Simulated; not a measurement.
Q: Charge is removed step by step from the 3p3/2 level of neutral nickel, starting from [Ne] 3s2 3p(1/2: 2, 3/2: 4) 3d8 4s2. Method: Dirac Kohn-Sham, PBE, spin-unpolarised, spherical densities, finite nucleus; open shells fill j = l - 1/2 first; Fermi nuclear charge, rms radius 3.7757 fm; computed with a radial shooting solver on a logarithmic mesh with Libxc functionals. At the starting occupation the eigenvalue is -70.622 eV. Estimate the energy to remove one whole electron from this level, the eigenvalue at the end, and how far E(n) bends from a straight line.

A: Delta-SCF 78.769 eV; final eigenvalue -87.532 eV; the deviation from the straight line is -2.119 eV at 0.5 electron removed, the largest on the grid computed. Slater's transition state (half an electron removed) gives 78.615 eV. Integrating minus the eigenvalue over the occupation (Janak's theorem) gives 78.769 eV. The mean slope of the eigenvalue, de/dn, is 16.9 eV per electron.

Time and hardware: 9 timed runs behind this took 0.12 to 0.13 s of wall time each (median 0.12 s), on one thread (processor not recorded).
